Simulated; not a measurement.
Stretching the Si1–H2 bond in H4Si2 (SMILES [SiH][SiH3]) (multiplicity 1 held, fragments rigid). Energies count from the point at 1.524 Å.
Geometry at that point (charge 0, multiplicity 1):
```xyz
6

Si    -0.00339     1.03724     0.82595
H     -0.44387     1.86151    -0.37737
Si     0.02919    -0.89104    -0.59790
H      0.97945    -0.66055    -1.72119
H     -1.32622    -1.10029    -1.17841
H      0.42941    -2.14745     0.08431
```

R- and RO- levels are restricted; in cc, def2 and unpolarised 6-31G sets they are followed outwards from rest. Unrestricted levels (U-) break spin symmetry where that is lower. Active spaces are followed from a long bond inwards. Curves can end on different states.

Correlated levels freeze the cores.

Run with an electronic-structure code. Each number belongs to the level named beside it.

| level | energy at R = 4.876 Å (kcal/mol) |
|---|---|
| U-HF/cc-pV(D+d)Z | 58.90 |
| R-MP2/cc-pV(D+d)Z | [?] |
| U-SCS-MP2/cc-pV(D+d)Z | 72.16 |
| R-CCSD/cc-pV(D+d)Z | 83.51 |
| U-CCSD/cc-pV(D+d)Z | 73.52 |
| R-CCSD(T)/cc-pV(D+d)Z | 60.47 |
| R-CCSDT/cc-pV(D+d)Z | 74.53 |
| FIC-MRCISD on CASSCF(2,2)/cc-pV(D+d)Z | 73.18 |
| FIC-MRCISD+Q on CASSCF(2,2)/cc-pV(D+d)Z | 73.77 |

At this long bond, R-CCSD ends too high and R-CCSD(T) too low against the multireference rows: that is a failure of these methods on a closed-shell reference, not the bond's true energy.

Q: Some entries are withheld; supply them.

A: 
- R-MP2/cc-pV(D+d)Z, energy at R = 4.876 Å (kcal/mol): 104.48

Doubts at one or more of the structures used: a spin-contaminated determinant (U-HF/cc-pV(D+d)Z, U-SCS-MP2/cc-pV(D+d)Z, U-CCSD/cc-pV(D+d)Z); a restricted determinant that unrestricted orbitals would lower (R-MP2/cc-pV(D+d)Z, R-CCSD/cc-pV(D+d)Z, R-CCSD(T)/cc-pV(D+d)Z, R-CCSDT/cc-pV(D+d)Z); other coupled-cluster roots lie near (R-CCSD/cc-pV(D+d)Z, R-CCSD(T)/cc-pV(D+d)Z, R-CCSDT/cc-pV(D+d)Z); T1 above 0.05 (R-CCSD/cc-pV(D+d)Z, U-CCSD/cc-pV(D+d)Z, R-CCSD(T)/cc-pV(D+d)Z, R-CCSDT/cc-pV(D+d)Z).
